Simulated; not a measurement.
**Reading a saddle point**

A first-order saddle point of SiN₂H₉F, singlet, PBE0-D4/def2-TZVP, with one imaginary mode of 240i cm⁻¹:

```
13
angstrom
Si -0.9036 -1.1081 0.2058
F 0.9141 -1.2402 -0.3479
H -1.1717 -0.8008 -1.2391
H -0.7361 -2.5120 0.6674
H -2.3445 -0.8971 0.6805
H 0.4042 1.1416 -0.0447
N -0.2820 0.3084 1.1612
H 1.1847 0.0814 -0.9576
N 1.0193 1.1487 -0.9640
H -0.9835 0.6862 1.7834
H 0.5361 0.0652 1.7086
H 1.8709 1.6877 -0.8748
H 0.4923 1.4390 -1.7788
```

Program: an electronic-structure code. Basis: def2-TZVPP and def2-QZVPP. Cores are frozen in the correlated methods. Extrapolation: Hartree–Fock as exp(−7.88 √X), correlation as X^−2.97.

Problem. Which contacts change along the imaginary mode, and what lies on either side? (Judge from chemistry; the calculation decides.)

Solution. By the calculation: The step is SiH₃F ([F][SiH3]) + NH₃ + NH₃ → SiNH₅ ([NH2][SiH3]) + NH₃ + HF, with the molecules in contact on both sides. Shortening one way: Si1–N7, F2–H8, H6–N9; lengthening the same way: Si1–F2, H6–N7, H8–N9.
```
  pair  one side (Å)  saddle (Å)  other side (Å)
Si1–N7          1.97        1.82            1.73
 F2–H8          2.21        1.48            0.98
 H6–N9          1.87        1.11            1.02
Si1–F2          1.71        1.90            3.97
 H6–N7          1.04        1.62            2.29
 H8–N9          1.02        1.08            1.57
```

Problem. Which side is lower, and how far does the saddle lie above each? (To be estimated.)

Solution. Computed: The side with Si1–F2, H6–N7, H8–N9 short is lower by 1.27 kcal/mol; the saddle lies 14.47 kcal/mol above it and 13.20 kcal/mol above the other (CCSD(T) at an estimated basis limit (MP2 extrapolated from triple and quadruple zeta, plus CCSD(T) − MP2 in triple zeta); electronic energies).

No T1 diagnostic of these runs exceeds 0.011.

The step is the kind of exchange with an N–H group that builds nitride films in atomic layer and chemical vapour deposition.

Labels in which every atom is bracketed show which atoms are joined, not bond orders.

For scale, one of the runs: CCSD(T)/def2-TZVPP, 261 basis functions, launched by `dft run in.yaml --threads 8 --pin off --events-out ev --progress --plain --max-ram 19148MiB`. Hardware: 8 CPU threads of an Intel Xeon Platinum 8488C, shared host. Wall time 45 s; peak host memory 6.4 GiB.
